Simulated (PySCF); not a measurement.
HBF$_{2}$O, singlet, at a GFN2-xTB geometry.

Input for PySCF:
```python
from pyscf import gto, scf, dft, solvent

mol = gto.M(
    atom='''
B    -0.02349762    0.00205003    0.00719131
F     1.27159198   -0.22806875   -0.17226560
F    -0.54068260   -0.46804881    1.11954512
O    -0.76534060    0.65930447   -0.86300987
H    -0.33797155    0.98037211   -1.65739331
''',
    basis='6-31+g*',
    verbose=4,
)

mf = dft.RKS(mol)
mf.xc = 'pbe'
mf = mf.PCM()
mf.with_solvent.method = 'IEF-PCM'
mf.with_solvent.eps = 1.8819
mf.with_solvent.lebedev_order = 11
mf.kernel()
mf.analyze()
```

**Question.** What does this run give for the nuclear repulsion energy, total energy, HOMO energy, HOMO-LUMO gap, dipole moment, number of basis functions?

**Answer.** 
```
Item                              Value
-------------------------  ------------
nuclear repulsion energy    113.4576 Eh
total energy               -300.2379 Eh
HOMO energy                    -9.01 eV
HOMO-LUMO gap                   8.19 eV
dipole moment                    2.39 D
number of basis functions            74
```
